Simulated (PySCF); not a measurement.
Isomers of C2H4BNO2, mass 85.034 u with the commonest isotopes. Computed with PySCF, PBE0-D3(BJ)/def2-SVP geometry optimisation, gas phase. One conformer each, none proved a minimum here; rigid rotors.

Question: Order these by out-of-plane moment Σ m c² = (Ia + Ib − Ic)/2, smallest first.
A. `[CH3:1][O:2][B:3]([OH:4])[C:5]#[N:6]` with C1–O2–B3–O4 0°, O2–B3–O4–H 180°
B. `O1B(N)OC=C1`
C. `[OH:1][B:2]([OH:3])[C@H:4]1[CH:5]=[N:6]1` with H–O1–B2–O3 0°, O1–B2–O3–H 3°, O1–B2–C4–C5 157°

Answer: B (0.00 u·Å²), A (1.60 u·Å²), C (12.29 u·Å²).

Question: Order these by rotational constant B, largest first.
A. `[CH3:1][O:2][B:3]([OH:4])[C:5]#[N:6]` with C1–O2–B3–O4 0°, O2–B3–O4–H 180°
B. `[OH:1][B:2]([OH:3])[C@H:4]1[CH:5]=[N:6]1` with H–O1–B2–O3 0°, O1–B2–O3–H 3°, O1–B2–C4–C5 157°
C. `NB1OC=CO1`

Answer: C (3690 MHz), B (2632 MHz), A (2228 MHz).

Question: Order these by dipole moment, largest first.
A. `[CH3:1][O:2][B:3]([OH:4])[C:5]#[N:6]` with C1–O2–B3–O4 0°, O2–B3–O4–H 180°
B. `[OH:1][B:2]([OH:3])[C@H:4]1[CH:5]=[N:6]1` with H–O1–B2–O3 0°, O1–B2–O3–H 3°, O1–B2–C4–C5 157°
C. `NB1OC=CO1`

Answer: A (3.86 D), B (3.44 D), C (0.65 D).

```csv
SMILES,point group,Ia (u·Å²),Ib (u·Å²),Ic (u·Å²),κ,μa (D),μb (D),μc (D)
COB(O)C#N,near Cs,62.06,226.85,285.70,-0.86,3.27,2.05,0.00
NB1OC=CO1,C2v,57.67,136.95,194.62,-0.65,0.65,0.00,0.01
OB(O)[C@H]1C=N1,C1,64.67,192.02,232.11,-0.84,2.65,1.08,1.91
```

Run times: 3 timed runs behind this (PBE0-D3(BJ)/def2-SVP geometry optimisation; inputs of 10 atoms) needed 13 to 35 s of wall time each, on one thread of Arm Neoverse V2 or Intel Xeon Platinum 8175M (where recorded). Some hosts were shared with other jobs, which can slow a run.
